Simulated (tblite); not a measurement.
H4Al2Cl4N2, singlet, at a GFN2-xTB geometry (such geometries of metal compounds can be far from the true shape); GFN1-xTB (tblite).

Here is a job for tblite.
```
$ tblite run mol.xyz --method gfn1 --charge 0 --spin 0 --etemp 2000 --json tblite.json --no-restart

# file mol.xyz
12

Al     1.40360769    -0.05099675    -0.00351083
Al    -1.40345705     0.05111296     0.02057478
N      0.05092467     1.39002055     0.04211067
H      0.06737732     2.02949774    -0.75144030
H      0.07950776     1.97980361     0.87298077
Cl     2.36981653    -0.07336495     1.78020033
Cl     2.22593445    -0.09407221    -1.85641160
N     -0.05000619    -1.38931201     0.06192980
H     -0.08038873    -2.03953521    -0.72242445
H     -0.06384576    -1.96772137     0.90113016
Cl    -2.33802841     0.09788747     1.82059530
Cl    -2.25837189     0.06904878    -1.81793466
```

Output, abridged:

```
xTB calculator
 | screened Coulomb repulsion
 | Coulomb electrostatics
 |  * isotropic Klopman-Ohno-Mataga-Nishimoto electrostatics
 |  * onsite third-order electrostatics
 | DFT-D3(BJ) dispersion correction

halogen bonding energy    0.0000000000000E+00 Eh
repulsion energy          1.3422768345964E-01 Eh
dispersion energy        -8.4920802545305E-03 Eh
number of electrons       4.8000000000000E+01 e
integral cutoff           4.0000000000000E+01 bohr

------------------------------------------------------------
  cycle        total energy    energy error   density error
------------------------------------------------------------
      1     -28.46518029948  -2.8590916E+01   5.6239602E-01
      2     -28.56400645367  -9.8826154E-02   2.7368516E-01
      3     -28.56616861963  -2.1621660E-03   6.7929022E-02
      4     -28.56835895771  -2.1903381E-03   2.4589269E-02
      5     -28.56951725485  -1.1582971E-03   2.8872561E-03
      6     -28.56953003027  -1.2775423E-05   4.2354363E-04
      7     -28.56953047062  -4.4034848E-07   7.8446908E-05
      8     -28.56953047666  -6.0441856E-09   3.2738932E-05
      9     -28.56953047921  -2.5449403E-09   1.0620434E-05
------------------------------------------------------------

electronic energy        -2.8695266082415E+01 Eh
total energy             -2.8569530479210E+01 Eh

Post processing:
 | Mayer-Wiberg bond orders

[Info] JSON dump of results written to 'tblite.json'
```
